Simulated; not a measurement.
Species: Fm. Configuration: [Rn] 5f13 7s1 (not the ground configuration). Method: scalar-relativistic Kohn-Sham, SCAN, spin-unpolarised, spherical densities, finite nucleus; meta-GGA in the generalised Kohn-Sham scheme; Fermi nuclear charge, rms radius 5.89 fm (estimated from 0.836 A^(1/3) + 0.57 fm); computed with a radial shooting solver on a logarithmic mesh with Libxc functionals.

Unscreened Slater integrals over Kohn-Sham orbitals (eV).

\begin{tabular}{lr}
integral & value \\ \hline
F0(5f,5f) & 21.308 \\
F2(5f,5f) & 10.213 \\
F4(5f,5f) & 6.5842 \\
F6(5f,5f) & 4.8088 \\
F0(5f,7s) & 7.5176 \\
G3(5f,7s) & 0.38797 \\
F0(5f,6p) & 16.718 \\
F2(5f,6p) & 7.1257 \\
G2(5f,6p) & 4.7602 \\
G4(5f,6p) & 3.4389 \\
F0(5f,6s) & 19.899 \\
G3(5f,6s) & 6.0851 \\
F0(7s,7s) & 5.7999 \\
F0(7s,6p) & 7.3547 \\
G1(7s,6p) & 0.66064 \\
F0(7s,6s) & 7.5020 \\
G0(7s,6s) & 0.21679 \\
F0(6p,6p) & 14.836 \\
F2(6p,6p) & 8.0443 \\
F0(6p,6s) & 16.531 \\
G1(6p,6s) & 9.9039 \\
F0(6s,6s) & 19.247 \\
\end{tabular}

Derived for the open shells (J is the average intra-shell exchange parameter used in DFT+U). 5f: F4/F2 = 0.645, F6/F2 = 0.471, J = (286 F2 + 195 F4 + 250 F6)/6435 = 0.8402 eV.

Cost: the calculation behind this took 0.9 s (wall time) on one thread (processor not recorded).
